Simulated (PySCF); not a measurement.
A survey of 19F NMR shifts

Level of theory: PBE0/pcSseg-1 with gauge-including orbitals, coordinates at the GFN2-xTB level, in PySCF 2.14.0 with density-fitted response routines (one computed conformer, non-relativistic Hamiltonian, one averaged value for each set of equivalent atoms, gas phase).

Shieldings were converted by a linear fit to measured shifts: 19F (scatter 6.0 ppm rms, 7.0 ppm with the 5 outliers that the fit left out vs CFCl3, solution or neat liquid, with a term for F on sp3 carbon). A few per cent of atoms miss by over 2 rms, more outside the fitted compound classes.

Give the 19F shifts of `F/C(=C/CN[SiH3])C(F)F`, `C[C@@H]1O[C@H]1OC(F)F`, `FC[Si@@H]1C[C@@H](C(F)F)N1`, `C=CCN[SiH2]C(F)(F)F`, `FC1(F)COCOC1`.

Results:


| compound | environment | δ (ppm) |
| --- | --- | --- |
| [F:1]/[C:2](=[CH:3]/[CH2:4][NH:5][SiH3:6])[CH:7]([F:8])[F:9] | F8/9: fluorine of a CF2 group (×2) | -107.6 |
| [F:1]/[C:2](=[CH:3]/[CH2:4][NH:5][SiH3:6])[CH:7]([F:8])[F:9] | F1: vinylic fluorine | -115.4 |
| [CH3:1][C@@H:2]1[O:3][C@H:4]1[O:5][CH:6]([F:7])[F:8] | F8: fluorine of a CF2 group | -85.0 |
| [CH3:1][C@@H:2]1[O:3][C@H:4]1[O:5][CH:6]([F:7])[F:8] | F7: fluorine of a CF2 group | -91.8 |
| [F:1][CH2:2][Si@@H:3]1[CH2:4][C@@H:5]([CH:6]([F:7])[F:8])[NH:9]1 | F8: fluorine of a CF2 group | -123.9 |
| [F:1][CH2:2][Si@@H:3]1[CH2:4][C@@H:5]([CH:6]([F:7])[F:8])[NH:9]1 | F7: fluorine of a CF2 group | -139.9 |
| [F:1][CH2:2][Si@@H:3]1[CH2:4][C@@H:5]([CH:6]([F:7])[F:8])[NH:9]1 | F1: fluorine on an sp3 carbon | -272.7 |
| C=CCN[SiH2]C(F)(F)F | fluorine of a CF3 group (×3) | -61.8 |
| FC1(F)COCOC1 | fluorine of a CF2 group (×2) | -113.3 |

Cost: 5 timed runs behind this (PBE0/pcSseg-1 NMR shielding; inputs of 14 to 17 atoms) took 29 s to 2.5 min of wall time each (median 74 s), on one thread of Arm Neoverse N1 or Intel Xeon at 2.5 GHz (where recorded). Some hosts were shared with other jobs.
